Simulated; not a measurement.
[OsCp(C5H4Cl)]+ (C₁₀H₉ClOs⁺). Charge 1, multiplicity 2. Geometry PBE-D4/def2-SVP.

```xyz
21

Os    0.173   -0.040    0.056
C     0.353    1.417   -1.627
C    -0.625    0.405   -1.956
C     0.036   -0.879   -2.014
C     1.413   -0.667   -1.684
C     1.610    0.755   -1.443
H     0.168    2.494   -1.533
H    -1.691    0.585   -2.149
H    -0.432   -1.840   -2.261
H     2.183   -1.447   -1.625
H     2.557    1.243   -1.176
C     0.420   -0.459    2.243
Cl    1.967   -0.832    2.866
C    -0.488   -1.424    1.665
C    -1.615   -0.672    1.177
C    -1.374    0.735    1.419
C    -0.093    0.880    2.062
H    -0.366   -2.514    1.673
H    -2.513   -1.103    0.716
H    -2.057    1.558    1.173
H     0.374    1.806    2.417
```

In the def2 sets Os takes a core potential; there is no spin–orbit coupling. LC-ωPBE has ω = 0.4 bohr⁻¹. Single mean-field runs in def2-TZVP are fitted with def2-universal-jkfit.

Estimate the α-spin orbital energies around the gap (eV) with LDA (SPW92)/def2-TZVP, r2SCAN-D4/def2-TZVP, PBE0-D4/def2-SVP, r2SCAN0-D4/def2-TZVP, LC-ωPBE/def2-TZVP.


```json
{"orbital": "HOMO−13", "LDA (SPW92)/def2-TZVP": "-14.49", "r2SCAN-D4/def2-TZVP": "-14.80", "PBE0-D4/def2-SVP": "-16.11", "r2SCAN0-D4/def2-TZVP": "-16.23", "LC-ωPBE/def2-TZVP": "-18.87"}
{"orbital": "HOMO−12", "LDA (SPW92)/def2-TZVP": "-14.34", "r2SCAN-D4/def2-TZVP": "-14.58", "PBE0-D4/def2-SVP": "-15.87", "r2SCAN0-D4/def2-TZVP": "-15.97", "LC-ωPBE/def2-TZVP": "-18.63"}
{"orbital": "HOMO−11", "LDA (SPW92)/def2-TZVP": "-14.30", "r2SCAN-D4/def2-TZVP": "-14.48", "PBE0-D4/def2-SVP": "-15.64", "r2SCAN0-D4/def2-TZVP": "-15.78", "LC-ωPBE/def2-TZVP": "-18.57"}
{"orbital": "HOMO−10", "LDA (SPW92)/def2-TZVP": "-13.93", "r2SCAN-D4/def2-TZVP": "-14.21", "PBE0-D4/def2-SVP": "-15.53", "r2SCAN0-D4/def2-TZVP": "-15.64", "LC-ωPBE/def2-TZVP": "-18.30"}
{"orbital": "HOMO−9", "LDA (SPW92)/def2-TZVP": "-13.92", "r2SCAN-D4/def2-TZVP": "-14.20", "PBE0-D4/def2-SVP": "-15.52", "r2SCAN0-D4/def2-TZVP": "-15.63", "LC-ωPBE/def2-TZVP": "-18.29"}
{"orbital": "HOMO−8", "LDA (SPW92)/def2-TZVP": "-13.20", "r2SCAN-D4/def2-TZVP": "-13.33", "PBE0-D4/def2-SVP": "-14.48", "r2SCAN0-D4/def2-TZVP": "-14.57", "LC-ωPBE/def2-TZVP": "-17.24"}
{"orbital": "HOMO−7", "LDA (SPW92)/def2-TZVP": "-12.58", "r2SCAN-D4/def2-TZVP": "-12.65", "PBE0-D4/def2-SVP": "-13.80", "r2SCAN0-D4/def2-TZVP": "-13.81", "LC-ωPBE/def2-TZVP": "-16.39"}
{"orbital": "HOMO−6", "LDA (SPW92)/def2-TZVP": "-12.17", "r2SCAN-D4/def2-TZVP": "-12.24", "PBE0-D4/def2-SVP": "-13.32", "r2SCAN0-D4/def2-TZVP": "-13.38", "LC-ωPBE/def2-TZVP": "-15.92"}
{"orbital": "HOMO−5", "LDA (SPW92)/def2-TZVP": "-11.90", "r2SCAN-D4/def2-TZVP": "-12.02", "PBE0-D4/def2-SVP": "-13.12", "r2SCAN0-D4/def2-TZVP": "-13.27", "LC-ωPBE/def2-TZVP": "-15.84"}
{"orbital": "HOMO−4", "LDA (SPW92)/def2-TZVP": "-11.51", "r2SCAN-D4/def2-TZVP": "-11.78", "PBE0-D4/def2-SVP": "-12.98", "r2SCAN0-D4/def2-TZVP": "-13.15", "LC-ωPBE/def2-TZVP": "-15.72"}
{"orbital": "HOMO−3", "LDA (SPW92)/def2-TZVP": "-11.22", "r2SCAN-D4/def2-TZVP": "-11.20", "PBE0-D4/def2-SVP": "-12.19", "r2SCAN0-D4/def2-TZVP": "-12.24", "LC-ωPBE/def2-TZVP": "-14.77"}
{"orbital": "HOMO−2", "LDA (SPW92)/def2-TZVP": "-10.33", "r2SCAN-D4/def2-TZVP": "-10.43", "PBE0-D4/def2-SVP": "-11.56", "r2SCAN0-D4/def2-TZVP": "-11.62", "LC-ωPBE/def2-TZVP": "-14.17"}
{"orbital": "HOMO−1", "LDA (SPW92)/def2-TZVP": "-10.16", "r2SCAN-D4/def2-TZVP": "-10.33", "PBE0-D4/def2-SVP": "-11.49", "r2SCAN0-D4/def2-TZVP": "-11.59", "LC-ωPBE/def2-TZVP": "-14.15"}
{"orbital": "HOMO", "LDA (SPW92)/def2-TZVP": "-10.01", "r2SCAN-D4/def2-TZVP": "-10.13", "PBE0-D4/def2-SVP": "-11.13", "r2SCAN0-D4/def2-TZVP": "-11.22", "LC-ωPBE/def2-TZVP": "-13.59"}
{"orbital": "LUMO", "LDA (SPW92)/def2-TZVP": "-6.01", "r2SCAN-D4/def2-TZVP": "-5.65", "PBE0-D4/def2-SVP": "-4.99", "r2SCAN0-D4/def2-TZVP": "-4.78", "LC-ωPBE/def2-TZVP": "-2.75"}
{"orbital": "LUMO+1", "LDA (SPW92)/def2-TZVP": "-5.79", "r2SCAN-D4/def2-TZVP": "-5.41", "PBE0-D4/def2-SVP": "-4.69", "r2SCAN0-D4/def2-TZVP": "-4.50", "LC-ωPBE/def2-TZVP": "-2.42"}
{"orbital": "LUMO+2", "LDA (SPW92)/def2-TZVP": "-5.11", "r2SCAN-D4/def2-TZVP": "-4.62", "PBE0-D4/def2-SVP": "-3.91", "r2SCAN0-D4/def2-TZVP": "-3.70", "LC-ωPBE/def2-TZVP": "-1.67"}
{"orbital": "LUMO+3", "LDA (SPW92)/def2-TZVP": "-4.95", "r2SCAN-D4/def2-TZVP": "-4.45", "PBE0-D4/def2-SVP": "-3.73", "r2SCAN0-D4/def2-TZVP": "-3.50", "LC-ωPBE/def2-TZVP": "-1.46"}
{"orbital": "LUMO+4", "LDA (SPW92)/def2-TZVP": "-4.55", "r2SCAN-D4/def2-TZVP": "-4.01", "PBE0-D4/def2-SVP": "-2.88", "r2SCAN0-D4/def2-TZVP": "-2.95", "LC-ωPBE/def2-TZVP": "-1.07"}
{"orbital": "LUMO+5", "LDA (SPW92)/def2-TZVP": "-4.06", "r2SCAN-D4/def2-TZVP": "-3.55", "PBE0-D4/def2-SVP": "-2.82", "r2SCAN0-D4/def2-TZVP": "-2.70", "LC-ωPBE/def2-TZVP": "-0.68"}
{"orbital": "β HOMO", "LDA (SPW92)/def2-TZVP": "-9.97", "r2SCAN-D4/def2-TZVP": "-10.00", "PBE0-D4/def2-SVP": "-11.22", "r2SCAN0-D4/def2-TZVP": "-11.22", "LC-ωPBE/def2-TZVP": "-13.86"}
{"orbital": "β LUMO", "LDA (SPW92)/def2-TZVP": "-9.49", "r2SCAN-D4/def2-TZVP": "-8.90", "PBE0-D4/def2-SVP": "-8.26", "r2SCAN0-D4/def2-TZVP": "-7.88", "LC-ωPBE/def2-TZVP": "-5.71"}
```

Time and hardware: 5 timed runs behind this (inputs of 21 atoms) needed 7.5 to 15 s of wall time each (median 14 s), on one NVIDIA H100 GPU, with 2 threads of AMD EPYC 7R13. Of these: PBE0-D4/def2-SVP single point, 8 s; r2SCAN-D4/def2-TZVP single point, 14 s; r2SCAN0-D4/def2-TZVP single point, 14 s; LC-wPBE/def2-TZVP single point, 15 s. Launch command: `dft run in.yaml --threads 2 --pin off --events-out ev --progress --plain --max-ram 32768MiB --backend cuda --devices 0, --max-vram 18GiB`. Each time covers all that its run computed. The hosts and some GPUs were shared, and the program was a development build.
